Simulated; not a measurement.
The numbers below are computed, except where a source is named.
All-electron atom: Rf I in [Rn] 5f14 6d4 (not the ground configuration).

Level of theory: Dirac Kohn-Sham, PBE, spin-unpolarised, spherical densities, point nucleus; open shells are shared between the two j in proportion to 2j + 1 (a radial shooting solver on a logarithmic mesh with Libxc functionals).

Energy parts (eV):
part                       energy
total                 -1055221.36
kinetic                1416126.91
electron-nucleus      -2840163.08
Hartree                 385330.39
exchange-correlation    -16515.59

Orbitals (lengths in bohr, moments of r in powers of bohr):
[
 {"orbital": "1s1/2", "occ.": "2", "eigenvalue (eV)": "-157784.2", "<r^2>": "0.0001798", "<1/r>": "158.3", "<r>": "0.01119", "small-component weight": "1.72e-01"},
 {"orbital": "2s1/2", "occ.": "2", "eigenvalue (eV)": "-30952.80", "<r^2>": "0.002595", "<1/r>": "41.24", "<r>": "0.04609", "small-component weight": "4.17e-02"},
 {"orbital": "2p1/2", "occ.": "2", "eigenvalue (eV)": "-29929.31", "<r^2>": "0.001733", "<1/r>": "40.98", "<r>": "0.03659", "small-component weight": "4.18e-02"},
 {"orbital": "2p3/2", "occ.": "4", "eigenvalue (eV)": "-22718.77", "<r^2>": "0.002888", "<1/r>": "26.31", "<r>": "0.04864", "small-component weight": "3.32e-02"},
 {"orbital": "3s1/2", "occ.": "2", "eigenvalue (eV)": "-8104.115", "<r^2>": "0.01696", "<1/r>": "14.67", "<r>": "0.1211", "small-component weight": "1.45e-02"},
 {"orbital": "3p1/2", "occ.": "2", "eigenvalue (eV)": "-7645.358", "<r^2>": "0.01505", "<1/r>": "14.52", "<r>": "0.1129", "small-component weight": "1.45e-02"},
 {"orbital": "3p3/2", "occ.": "4", "eigenvalue (eV)": "-5931.015", "<r^2>": "0.02106", "<1/r>": "10.61", "<r>": "0.1344", "small-component weight": "1.19e-02"},
 {"orbital": "3d3/2", "occ.": "4", "eigenvalue (eV)": "-5254.091", "<r^2>": "0.01555", "<1/r>": "10.51", "<r>": "0.1151", "small-component weight": "1.18e-02"},
 {"orbital": "3d5/2", "occ.": "6", "eigenvalue (eV)": "-4936.729", "<r^2>": "0.01710", "<1/r>": "9.847", "<r>": "0.1211", "small-component weight": "1.12e-02"},
 {"orbital": "4s1/2", "occ.": "2", "eigenvalue (eV)": "-2207.190", "<r^2>": "0.07693", "<1/r>": "6.267", "<r>": "0.2607", "small-component weight": "5.51e-03"},
 {"orbital": "4p1/2", "occ.": "2", "eigenvalue (eV)": "-1994.611", "<r^2>": "0.07566", "<1/r>": "6.135", "<r>": "0.2574", "small-component weight": "5.40e-03"},
 {"orbital": "4p3/2", "occ.": "4", "eigenvalue (eV)": "-1521.072", "<r^2>": "0.1007", "<1/r>": "4.802", "<r>": "0.2977", "small-component weight": "4.42e-03"},
 {"orbital": "4d3/2", "occ.": "4", "eigenvalue (eV)": "-1199.549", "<r^2>": "0.09712", "<1/r>": "4.632", "<r>": "0.2904", "small-component weight": "4.20e-03"},
 {"orbital": "4d5/2", "occ.": "6", "eigenvalue (eV)": "-1117.904", "<r^2>": "0.1045", "<1/r>": "4.396", "<r>": "0.3016", "small-component weight": "3.98e-03"},
 {"orbital": "4f5/2", "occ.": "6", "eigenvalue (eV)": "-694.3665", "<r^2>": "0.09259", "<1/r>": "4.168", "<r>": "0.2826", "small-component weight": "3.63e-03"},
 {"orbital": "4f7/2", "occ.": "8", "eigenvalue (eV)": "-671.1694", "<r^2>": "0.09595", "<1/r>": "4.079", "<r>": "0.2880", "small-component weight": "3.54e-03"},
 {"orbital": "5s1/2", "occ.": "2", "eigenvalue (eV)": "-521.6984", "<r^2>": "0.3084", "<1/r>": "2.860", "<r>": "0.5249", "small-component weight": "1.97e-03"},
 {"orbital": "5p1/2", "occ.": "2", "eigenvalue (eV)": "-432.3958", "<r^2>": "0.3265", "<1/r>": "2.738", "<r>": "0.5389", "small-component weight": "1.86e-03"},
 {"orbital": "5p3/2", "occ.": "4", "eigenvalue (eV)": "-305.5385", "<r^2>": "0.4349", "<1/r>": "2.223", "<r>": "0.6223", "small-component weight": "1.47e-03"},
 {"orbital": "5d3/2", "occ.": "4", "eigenvalue (eV)": "-178.3749", "<r^2>": "0.5145", "<1/r>": "2.006", "<r>": "0.6731", "small-component weight": "1.24e-03"},
 {"orbital": "5d5/2", "occ.": "6", "eigenvalue (eV)": "-159.9082", "<r^2>": "0.5575", "<1/r>": "1.909", "<r>": "0.7006", "small-component weight": "1.16e-03"},
 {"orbital": "5f5/2", "occ.": "6", "eigenvalue (eV)": "-17.6453", "<r^2>": "1.048", "<1/r>": "1.425", "<r>": "0.9316", "small-component weight": "6.90e-04"},
 {"orbital": "5f7/2", "occ.": "8", "eigenvalue (eV)": "-14.6690", "<r^2>": "1.126", "<1/r>": "1.380", "<r>": "0.9629", "small-component weight": "6.54e-04"},
 {"orbital": "6s1/2", "occ.": "2", "eigenvalue (eV)": "-75.8714", "<r^2>": "1.461", "<1/r>": "1.195", "<r>": "1.143", "small-component weight": "4.93e-04"},
 {"orbital": "6p1/2", "occ.": "2", "eigenvalue (eV)": "-48.3462", "<r^2>": "1.799", "<1/r>": "1.065", "<r>": "1.264", "small-component weight": "4.00e-04"},
 {"orbital": "6p3/2", "occ.": "4", "eigenvalue (eV)": "-28.0559", "<r^2>": "2.717", "<1/r>": "0.8355", "<r>": "1.550", "small-component weight": "2.62e-04"},
 {"orbital": "6d3/2", "occ.": "1.6", "eigenvalue (eV)": "-2.2778", "<r^2>": "10.00", "<1/r>": "0.4747", "<r>": "2.825", "small-component weight": "8.11e-05"},
 {"orbital": "6d5/2", "occ.": "2.4", "eigenvalue (eV)": "-1.5087", "<r^2>": "13.54", "<1/r>": "0.4171", "<r>": "3.254", "small-component weight": "6.19e-05"}
]

The highest occupied level is 6d5/2 at -1.509 eV. The density falls to 0.001 e/bohr^3 at r = 4.98 bohr.

The calculation behind this took 0.19 s of wall time on one thread (processor not recorded).
